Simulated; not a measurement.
All-electron atom: Ge in [Ar] 3d10 4s2 4p1.5 5p0.5 (fractional occupations, a model configuration). Method: Dirac Kohn-Sham, LDA (Slater exchange, Perdew-Wang correlation), spin-unpolarised, spherical densities, finite nucleus; open shells fill j = l - 1/2 first; Fermi nuclear charge, rms radius 4.0742 fm; computed with a radial shooting solver on a logarithmic mesh with Libxc functionals.

Unscreened Slater integrals over Kohn-Sham orbitals (hartree). Large and small components are both included. Empty in this configuration: 4p3/2.

\begin{tabular}{lr}
integral & value \\ \hline
F0(5p1/2,5p1/2) & 0.082710 \\
F0(5p1/2,4p1/2) & 0.10693 \\
G0(5p1/2,4p1/2) & 0.0038156 \\
F0(5p1/2,4s1/2) & 0.10839 \\
G1(5p1/2,4s1/2) & 0.0061634 \\
F0(5p1/2,3d5/2) & 0.11139 \\
G3(5p1/2,3d5/2) & 0.0011681 \\
F0(5p1/2,4p3/2) & 0.10681 \\
G2(5p1/2,4p3/2) & 0.0044389 \\
F0(4p1/2,4p1/2) & 0.33878 \\
F0(4p1/2,4s1/2) & 0.37832 \\
G1(4p1/2,4s1/2) & 0.24090 \\
F0(4p1/2,3d5/2) & 0.44778 \\
G3(4p1/2,3d5/2) & 0.026595 \\
F0(4p1/2,4p3/2) & 0.33567 \\
G2(4p1/2,4p3/2) & 0.17133 \\
F0(4s1/2,4s1/2) & 0.43652 \\
F0(4s1/2,3d5/2) & 0.55922 \\
G2(4s1/2,3d5/2) & 0.053936 \\
F0(4s1/2,4p3/2) & 0.37390 \\
G1(4s1/2,4p3/2) & 0.23508 \\
F0(3d5/2,3d5/2) & 1.2563 \\
F2(3d5/2,3d5/2) & 0.58348 \\
F4(3d5/2,3d5/2) & 0.36345 \\
F0(3d5/2,4p3/2) & 0.44021 \\
F2(3d5/2,4p3/2) & 0.080325 \\
G1(3d5/2,4p3/2) & 0.029669 \\
G3(3d5/2,4p3/2) & 0.025291 \\
F0(4p3/2,4p3/2) & 0.33266 \\
F2(4p3/2,4p3/2) & 0.16989 \\
\end{tabular}

The calculation behind this took 0.16 s of wall time on one thread (processor not recorded).
